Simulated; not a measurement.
Relaxation path of [CH7Si2]+ (intended: bonds 2 C–H, 2 C–Si, 5 H–Si) (torsions set: Si1-C2-Si3-H8 = 180 deg, H4-Si1-C2-Si3 = 90 deg). Method: B3LYP (VWN5)/def2-TZVP, restricted.

```xyz
10

Si     1.4347     0.9102    -0.5305
C     -0.0961    -0.1150    -0.7071
Si    -1.0761    -0.6575     0.9491
H      2.7840     0.3704    -0.3869
H      1.3952     2.3674    -0.5299
H     -0.8282     0.4165    -1.3166
H      0.1379    -1.0320    -1.2581
H     -2.2092    -1.4386     0.4726
H     -1.4441     0.6012     1.5911
H     -0.0981    -1.4226     1.7164
```
Charge +1, spin multiplicity 1.

Energy above the end point at the optimiser's evaluations (trial steps that it rejected included):

```tsv
evaluation	kcal/mol
1	2.60
2	0.51
3	0.11
4	0.05
5	0.04
6	0.01
7	0.00
8	0.00
9	0.00
```

Distances along the way (Å):

| evaluation | Si1–C2 | C2–Si3 | Si3–H8 |
|---|---|---|---|
| 1 | 1.85 | 2.00 | 1.46 |
| 2 | 1.81 | 1.98 | 1.47 |
| 4 | 1.78 | 1.97 | 1.47 |
| 5 | 1.78 | 1.99 | 1.47 |
| 7 | 1.78 | 1.98 | 1.47 |
| 9 | 1.78 | 1.98 | 1.47 |

Outcome: the intended bonds are there; minimum (Cs). Another start of this set ends 9.91 kcal/mol lower at this level (bonds 2 C–H, 2 C–Si, 6 H–Si, 1 Si–Si; C2v).
